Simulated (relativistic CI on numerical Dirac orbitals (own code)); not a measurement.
## Th³⁺ (5f) in a crystal field

Calculated by Dirac-Coulomb-Breit CI, KLI orbitals optimised for each configuration, model QED (radiative potential, 1s self-energy scaled to tabulated hydrogen-like ionisation energies), valence Slater integrals scaled by 0.8, one configuration in a parametric crystal field (own radial code).

Field parameters in Wybourne normalisation; cubic f-shell fields have B⁴₄ = √(5/14) B⁴₀ and B⁶₄ = −√(7/2) B⁶₀. The field is a parameter set, without covalency.

S is read from ⟨S²⟩ = S(S + 1).

Powder χT (cm³ K mol⁻¹) by Van Vleck's formula, with temperature-independent terms:

```
                                                                             Field    2 K    5 K   10 K   20 K   50 K  100 K  200 K  300 K
D3d, B20 = 5310, B40 = 1670, B43 = 2270, B60 = 1580, B63 = -1200, B66 = -1970 cm⁻¹  0.407  0.408  0.409  0.412  0.422  0.437  0.468    0.5
                          D3h, B20 = -510, B40 = -1600, B60 = -60, B66 = -620 cm⁻¹  0.427   0.43  0.436  0.447  0.481  0.538  0.646  0.713
                           D3h, B20 = -560, B40 = -890, B60 = 220, B66 = -520 cm⁻¹  0.437  0.442   0.45  0.467  0.518    0.6  0.713  0.761
                                                  Oh, B40 = -5050, B60 = 1360 cm⁻¹  0.484  0.486  0.488  0.492  0.504  0.524  0.565  0.604
                                                   Oh, B40 = 5410, B60 = 1160 cm⁻¹  0.165  0.167   0.17  0.176  0.195  0.227  0.291  0.356
                                                   Oh, B40 = 2800, B60 = 1090 cm⁻¹  0.203  0.206  0.212  0.223  0.257  0.313  0.426  0.526
```

Question: For D3d, B20 = 5310, B40 = 1670, B43 = 2270, B60 = 1580, B63 = -1200, B66 = -1970 cm⁻¹: what effective moment follows at 300 K?

Answer: μ_eff = √(8χT) = 2.00 μB. The LS value g√(J(J + 1)) of the free ion's 2F°_5/2 level is 2.54 μB.
